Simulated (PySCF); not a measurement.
One of the candidates below gave these computed data.

All candidates are C6H13N.

* 1H NMR: chemical shifts (computed TMS as zero) by class: 3.25 (2 H), 1.82 (2 H), 1.56 (2 H), 1.13 (6 H), 0.17 (1 H) ppm [GIAO PBE0/pcSseg-1]
* 13C NMR: chemical shifts (computed TMS as zero) by class: 58.1 (1 C), 51.3 (1 C), 42.5 (1 C), 34.0 (2 C), 30.1 (1 C) ppm [GIAO PBE0/pcSseg-1]
* Dipole: 1.03 D [PBE0/pcSseg-1]
* Rotational structure: rotational constants A, B, C: 3.949, 2.263, 2.136 GHz [GFN2-xTB]
* NMR, other nuclei: isotropic shieldings of nuclei other than C and H, by class: 188 (1 N) ppm [GIAO PBE0/pcSseg-1]

Gas-phase values; electronic properties from PySCF, density fitting. Levels stand in brackets. Isolated species at its GFN2-xTB geometry (one conformer only). NMR values are class means; diastereotopic atoms form classes of their own.

Problem. Which candidate is it?
A. `CC1(C)CCCN1`
B. `CCN1CCCC1`
C. `C=CN(C)CCC`
D. `[H]/N=C\CCC(C)C`

Solution. A. It is `CC1(C)CCCN1`. Numbering: `[CH3:1][C:2]1([CH3:3])[CH2:4][CH2:5][CH2:6][NH:7]1`. Its formula, C6H13N, gives 1 degree of unsaturation: 1 ring and 0 π bonds in the structure found. 6 carbons fall into 5 classes; from least to most shielded: ring sp3 carbon bound to nitrogen [C2] (58.1 ppm), ring sp3 carbon bound to nitrogen [C6] (51.3 ppm), ring CH2 carbon [C4] (42.5 ppm), methyl carbon [C1/C3] (34.0 ppm, 2 C, up to 3.8 ppm apart in this geometry), ring CH2 carbon [C5] (30.1 ppm). Hydrogen classes from least to most shielded: 2 H on an sp3 carbon bound to nitrogen, C6 (3.25 ppm), 2 H on a ring CH2 carbon, C5 (1.82 ppm), 2 H on a ring CH2 carbon, C4 (1.56 ppm), 6 H on 2 methyl carbons, C1/C3 (1.13 ppm), 1 H on a secondary amine nitrogen, N7 (0.17 ppm). The other shieldings belong to: 188 ppm, secondary amine nitrogen [N7]. The optimised geometry has point group C1 and is an asymmetric top.

The others, at the same levels:
- `[H]/N=C\CCC(C)C` fails: its computed 13C shifts are 178.7 (1 C), 43.5 (1 C), 37.7 (1 C), 29.6 (1 C), 23.9 (2 C) ppm, 1H shifts are 10.81 (1 H), 7.69 (1 H), 2.17 (2 H), 1.43 (1 H), 1.37 (2 H), 0.91 (6 H) ppm and rotational constant A is 4.340 GHz (against 3.949 GHz).
- `C=CN(C)CCC` fails: it has 6 carbon classes against 5; its computed 13C shifts are 147.5 (1 C), 83.2 (1 C), 63.9 (1 C), 36.3 (1 C), 24.2 (1 C), 13.1 (1 C) ppm, 1H shifts are 6.23 (1 H), 3.82 (1 H), 3.59 (1 H), 2.94 (2 H), 2.64 (3 H), 1.37 (2 H), 0.86 (3 H) ppm and rotational constant A is 5.183 GHz (against 3.949 GHz).
- `CCN1CCCC1` fails: it has 4 carbon classes against 5; its computed 13C shifts are 57.3 (2 C), 53.2 (1 C), 26.2 (2 C), 17.2 (1 C) ppm, 1H shifts are 2.42 (4 H), 2.39 (2 H), 1.82 (4 H), 1.18 (3 H) ppm and rotational constant A is 5.721 GHz (against 3.949 GHz).

Each candidate is one conformer, not necessarily the lowest. Dipoles, sizes and rotational constants follow the conformer. The torsions of the flexible species, by atom-mapped SMILES:
- `[H]/[N:7]=[CH:6]\[CH2:5][CH2:4][CH:2]([CH3:1])[CH3:3]`: C1–C2–C4–C5 171°, C2–C4–C5–C6 -59°, C4–C5–C6–N7 130°
- `[CH2:1]=[CH:2][N:3]([CH3:4])[CH2:5][CH2:6][CH3:7]`: C1–C2–N3–C4 7°, C2–N3–C5–C6 -80°, N3–C5–C6–C7 179°

The conformers of `CC1(C)CCCN1` and `CCN1CCCC1` aren't listed.

Time and hardware: 5 timed runs behind this (inputs of 20 atoms) took 30 to 56 s of wall time each (median 41 s), on one thread of Arm Neoverse V1 or Arm Neoverse V2 (where recorded). Some hosts were shared with other jobs, which can slow a run.
